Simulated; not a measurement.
Job for Ga(F)2(OH)(NH3) (F2GaH4NO), SMILES N.[OH][Ga]([F])[F] (of its parts, which are bonded in the computed structure), neutral, multiplicity 1, PBE-D3(BJ)/def2-SVP.

Input:
```yaml
crystal:
  periodic: [false, false, false]
  atoms:
    - {symbol: Ga, position_ang: [0.00567732, -0.19180715, -0.00000000]}
    - {symbol: F, position_ang: [0.93415193, -0.46953649, -1.47505939]}
    - {symbol: F, position_ang: [0.93415193, -0.46953657, 1.47505936]}
    - {symbol: O, position_ang: [-1.76174564, -0.47565338, -0.00000001]}
    - {symbol: H, position_ang: [-2.03320983, -1.39749155, -0.00000002]}
    - {symbol: N, position_ang: [-0.07945593, 1.85554666, 0.00000004]}
    - {symbol: H, position_ang: [0.37663480, 2.23623866, 0.82984922]}
    - {symbol: H, position_ang: [0.37663479, 2.23623869, -0.82984913]}
    - {symbol: H, position_ang: [-1.06063480, 2.13909370, 0.00000005]}
basis:
  gaussian:
    orbitals: def2-SVP
hamiltonian:
  xc: pbe
  dispersion: d3bj
relax: {f_tol: 0.002, max_steps: 200}
```

Log of the run:

```
WARN dft: RAYON_NUM_THREADS=1 ignored (pool sized by the plan → 1); use --threads N
Functional definition: PBE
integrals: 0.06 GiB planned
1198 factors; their error is unknown
mean field: 0.30 GiB planned
mean field evaluation 1: about -61372.5686 eV, gradient 9.4e1 eV
mean field evaluation 2: about -61317.5645 eV, gradient 1.9e2 eV
mean field evaluation 4: about -61386.9876 eV, gradient 1.4e1 eV
mean field evaluation 8: about -61387.3219 eV, gradient 2.6e-1 eV
mean field evaluation 16: about -61387.2583 eV, gradient 1.2e-3 eV
mean field -61387.25828026 eV, -2255.9401320213 hartree, gradient 1.7e-5 eV, S^2 0.000000; 0 other end points of the search recorded, 0 dependent functions left out
the calculation of the forces begins
reference -61387.25832230 eV, -2255.9401335663 hartree; 34, 34 occupied and 74, 74 virtual orbitals, 1198 factors
relax step   1: F+E_penalty+E_count = -61387.39598851 eV  Δ(F+E_penalty+E_count) = +0.000e0 eV  max|allowed force component| = 5.548e-1 eV/Å  Δτ_max = 0.0000 Å  (31 SCF iters, accepted)
these checks for a lower state are left out or cut short: starts, cluster_reference, orbital_swaps, neighbouring_geometries, increment
integrals: 0.06 GiB planned
1198 factors; their error is unknown
mean field: 0.30 GiB planned
mean field -61387.27998245 eV, -2255.9409295623 hartree, gradient 1.4e-5 eV, S^2 0.000000; 0 other end points of the search recorded, 0 dependent functions left out
the calculation of the forces begins
reference -61387.28002458 eV, -2255.9409311106 hartree; 34, 34 occupied and 74, 74 virtual orbitals, 1198 factors
relax step   2: F+E_penalty+E_count = -61387.41717691 eV  Δ(F+E_penalty+E_count) = -2.119e-2 eV  max|allowed force component| = 2.303e-1 eV/Å  Δτ_max = 0.0161 Å  (30 SCF iters, accepted)
these checks for a lower state are left out or cut short: starts, cluster_reference, orbital_swaps, neighbouring_geometries, increment
integrals: 0.06 GiB planned
1198 factors; their error is unknown
mean field: 0.30 GiB planned
mean field evaluation 32: about -61387.2851 eV, gradient 1.4e-1 eV
mean field -61387.28510942 eV, -2255.9411179749 hartree, gradient 1.4e-5 eV, S^2 0.000000; 0 other end points of the search recorded, 0 dependent functions left out
the calculation of the forces begins
reference -61387.28515164 eV, -2255.9411195265 hartree; 34, 34 occupied and 74, 74 virtual orbitals, 1198 factors
relax step   3: F+E_penalty+E_count = -61387.42168955 eV  Δ(F+E_penalty+E_count) = -4.513e-3 eV  max|allowed force component| = 5.586e-2 eV/Å  Δτ_max = 0.0128 Å  (31 SCF iters, accepted)
these checks for a lower state are left out or cut short: starts, cluster_reference, orbital_swaps, neighbouring_geometries, increment
integrals: 0.06 GiB planned
1198 factors; their error is unknown
mean field: 0.30 GiB planned
mean field -61387.28480468 eV, -2255.9411067759 hartree, gradient 1.4e-5 eV, S^2 0.000000; 0 other end points of the search recorded, 0 dependent functions left out
the calculation of the forces begins
reference -61387.28484686 eV, -2255.9411083259 hartree; 34, 34 occupied and 74, 74 virtual orbitals, 1198 factors
relax step   4: F+E_penalty+E_count = -61387.42140107 eV  Δ(F+E_penalty+E_count) = +2.885e-4 eV  max|allowed force component| = 1.334e-1 eV/Å  Δτ_max = 0.0099 Å  (31 SCF iters, rejected (line search))
these checks for a lower state are left out or cut short: starts, cluster_reference, orbital_swaps, neighbouring_geometries, increment
integrals: 0.06 GiB planned
1198 factors; their error is unknown
mean field: 0.30 GiB planned
mean field -61387.28554216 eV, -2255.9411338778 hartree, gradient 1.5e-5 eV, S^2 0.000000; 0 other end points of the search recorded, 0 dependent functions left out
the calculation of the forces begins
reference -61387.28558437 eV, -2255.9411354289 hartree; 34, 34 occupied and 74, 74 virtual orbitals, 1198 factors
relax step   5: F+E_penalty+E_count = -61387.42215189 eV  Δ(F+E_penalty+E_count) = -4.623e-4 eV  max|allowed force component| = 3.174e-2 eV/Å  Δτ_max = 0.0048 Å  (31 SCF iters, accepted)
these checks for a lower state are left out or cut short: starts, cluster_reference, orbital_swaps, neighbouring_geometries, increment
integrals: 0.06 GiB planned
1198 factors; their error is unknown
mean field: 0.30 GiB planned
mean field -61387.28572312 eV, -2255.9411405280 hartree, gradient 1.5e-5 eV, S^2 0.000000; 0 other end points of the search recorded, 0 dependent functions left out
the calculation of the forces begins
reference -61387.28576533 eV, -2255.9411420790 hartree; 34, 34 occupied and 74, 74 virtual orbitals, 1198 factors
relax step   6: F+E_penalty+E_count = -61387.42239461 eV  Δ(F+E_penalty+E_count) = -2.427e-4 eV  max|allowed force component| = 3.365e-3 eV/Å  Δτ_max = 0.0102 Å  (31 SCF iters, accepted)
these checks for a lower state are left out or cut short: starts, cluster_reference, orbital_swaps, neighbouring_geometries, increment
integrals: 0.06 GiB planned
1198 factors; their error is unknown
mean field: 0.30 GiB planned
mean field evaluation 64: about -61387.2857 eV, gradient 2.1e-5 eV
mean field -61387.28573432 eV, -2255.9411409397 hartree, gradient 2.0e-5 eV, S^2 0.000000; 0 other end points of the search recorded, 0 dependent functions left out
the calculation of the forces begins
reference -61387.28577653 eV, -2255.9411424907 hartree; 34, 34 occupied and 74, 74 virtual orbitals, 1198 factors
relax step   7: F+E_penalty+E_count = -61387.42240084 eV  Δ(F+E_penalty+E_count) = -6.238e-6 eV  max|allowed force component| = 2.416e-3 eV/Å  Δτ_max = 0.0013 Å  (22 SCF iters, accepted)
these checks for a lower state are left out or cut short: starts, cluster_reference, orbital_swaps, neighbouring_geometries, increment
integrals: 0.06 GiB planned
1198 factors; their error is unknown
mean field: 0.30 GiB planned
mean field -61387.28575541 eV, -2255.9411417146 hartree, gradient 9.6e-6 eV, S^2 0.000000; 0 other end points of the search recorded, 0 dependent functions left out
the calculation of the forces begins
reference -61387.28579762 eV, -2255.9411432658 hartree; 34, 34 occupied and 74, 74 virtual orbitals, 1198 factors
relax step   8: F+E_penalty+E_count = -61387.42241460 eV  Δ(F+E_penalty+E_count) = -1.375e-5 eV  max|allowed force component| = 6.958e-3 eV/Å  Δτ_max = 0.0050 Å  (24 SCF iters, accepted)
these checks for a lower state are left out or cut short: starts, cluster_reference, orbital_swaps, neighbouring_geometries, increment
integrals: 0.06 GiB planned
1198 factors; their error is unknown
mean field: 0.30 GiB planned
mean field -61387.28577957 eV, -2255.9411426023 hartree, gradient 8.4e-6 eV, S^2 0.000000; 0 other end points of the search recorded, 0 dependent functions left out
the calculation of the forces begins
reference -61387.28582178 eV, -2255.9411441536 hartree; 34, 34 occupied and 74, 74 virtual orbitals, 1198 factors
relax step   9: F+E_penalty+E_count = -61387.42241653 eV  Δ(F+E_penalty+E_count) = -1.933e-6 eV  max|allowed force component| = 3.234e-3 eV/Å  Δτ_max = 0.0024 Å  (23 SCF iters, accepted)
these checks for a lower state are left out or cut short: starts, cluster_reference, orbital_swaps, neighbouring_geometries, increment
integrals: 0.06 GiB planned
1198 factors; their error is unknown
mean field: 0.30 GiB planned
mean field -61387.28577225 eV, -2255.9411423334 hartree, gradient 3.0e-5 eV, S^2 0.000000; 0 other end points of the search recorded, 0 dependent functions left out
the calculation of the forces begins
reference -61387.28581446 eV, -2255.9411438847 hartree; 34, 34 occupied and 74, 74 virtual orbitals, 1198 factors
relax step  10: F+E_penalty+E_count = -61387.42241728 eV  Δ(F+E_penalty+E_count) = -7.526e-7 eV  max|allowed force component| = 2.232e-3 eV/Å  Δτ_max = 0.0005 Å  (20 SCF iters, accepted)
these checks for a lower state are left out or cut short: starts, cluster_reference, orbital_swaps, neighbouring_geometries, increment
integrals: 0.06 GiB planned
1198 factors; their error is unknown
mean field: 0.30 GiB planned
mean field -61387.28577148 eV, -2255.9411423052 hartree, gradient 1.3e-5 eV, S^2 0.000000; 0 other end points of the search recorded, 0 dependent functions left out
the calculation of the forces begins
reference -61387.28581369 eV, -2255.9411438565 hartree; 34, 34 occupied and 74, 74 virtual orbitals, 1198 factors
relax step  11: F+E_penalty+E_count = -61387.42241739 eV  Δ(F+E_penalty+E_count) = -1.109e-7 eV  max|allowed force component| = 2.053e-4 eV/Å  Δτ_max = 0.0002 Å  (19 SCF iters, accepted)
integrals: 0.06 GiB planned
1198 factors; their error is unknown
mean field: 0.30 GiB planned
mean field evaluation 96: about -61314.6993 eV, gradient 1.9e2 eV
mean field -61387.28577148 eV, -2255.9411423052 hartree, gradient 2.1e-5 eV, S^2 0.000000; 1 other end points of the search recorded, 0 dependent functions left out
the calculation of the forces begins
reference -61387.28581369 eV, -2255.9411438565 hartree; 34, 34 occupied and 74, 74 virtual orbitals, 1198 factors
Total energy: -61387.42245960 eV, -2255.9461655010 hartree
Atom 0 at     0.003754    -0.205765    -0.000000 Å, force     0.000043     0.000066    -0.000000 eV/Å
Atom 1 at     0.942614    -0.480065    -1.491103 Å, force    -0.000042     0.000015     0.000068 eV/Å
Atom 2 at     0.942614    -0.480064     1.491102 Å, force    -0.000042     0.000015    -0.000068 eV/Å
Atom 3 at    -1.787560    -0.472600    -0.000000 Å, force    -0.000078    -0.000205    -0.000000 eV/Å
Atom 4 at    -2.025328    -1.416359     0.000000 Å, force    -0.000058     0.000035     0.000000 eV/Å
Atom 5 at    -0.080049     1.865818     0.000000 Å, force    -0.000047     0.000022    -0.000000 eV/Å
Atom 6 at     0.381929     2.247400     0.836647 Å, force     0.000093     0.000103     0.000024 eV/Å
Atom 7 at     0.381929     2.247401    -0.836646 Å, force     0.000093     0.000103    -0.000024 eV/Å
Atom 8 at    -1.067698     2.157327     0.000000 Å, force     0.000039    -0.000153    -0.000000 eV/Å
Dipole moment:    -0.321737     0.972365    -0.000000 e Å
```

The run converged.

Cost: around 30 core-seconds (rough).
